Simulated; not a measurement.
Values are calculated unless marked as measured or tabulated.
Species: Es+. Configuration: [Rn] 5f11 7s1 (the NIST ground configuration).

Level of theory: scalar-relativistic Kohn-Sham, SCAN, spin-unpolarised, spherical densities, finite nucleus; meta-GGA in the generalised Kohn-Sham scheme; Fermi nuclear charge, rms radius 5.85 fm (estimated from 0.836 A^(1/3) + 0.57 fm) (a radial shooting solver on a logarithmic mesh with Libxc functionals).

Energy parts (eV):
| part | energy |
|---|---|
| total | -919724.95 |
| kinetic | 1117749.09 |
| electron-nucleus | -2360908.92 |
| Hartree | 338165.75 |
| exchange-correlation | -14730.87 |

Orbitals (lengths in bohr, moments of r in powers of bohr):
orbital,occ.,eigenvalue (eV),<r>
1s,2,-139137.2,0.01220
2s,2,-26821.09,0.05112
2p,6,-21656.30,0.04872
3s,2,-6949.530,0.1321
3p,6,-5535.269,0.1381
3d,10,-4440.416,0.1263
4s,2,-1857.386,0.2840
4p,6,-1395.562,0.3089
4d,10,-976.5107,0.3196
4f,14,-551.3660,0.3101
5s,2,-430.1011,0.5787
5p,6,-283.0461,0.6542
5d,10,-140.1046,0.7563
5f,11,-11.3617,1.152
6s,2,-64.5832,1.286
6p,6,-31.6820,1.638
7s,1,-9.4326,3.535

The highest occupied level is 7s at -9.433 eV. For comparison, the ionisation energy in NIST's Atomic Spectra Database is 12.2 eV (semi-empirical). In exact Kohn-Sham theory the highest level is minus the ionisation energy, but local and semilocal functionals leave it too shallow, through self-interaction and a potential that decays too fast; potentials with the right tail come closer. The density falls to 0.001 e/bohr^3 at r = 4.39 bohr.

Beside tabulated values, note that spin-unpolarised runs miss the spin-polarisation part of the exchange energy of open shells, and scalar-relativistic runs lack spin-orbit coupling.

Cost: the run behind this needed 0.62 s on one thread (processor not recorded).
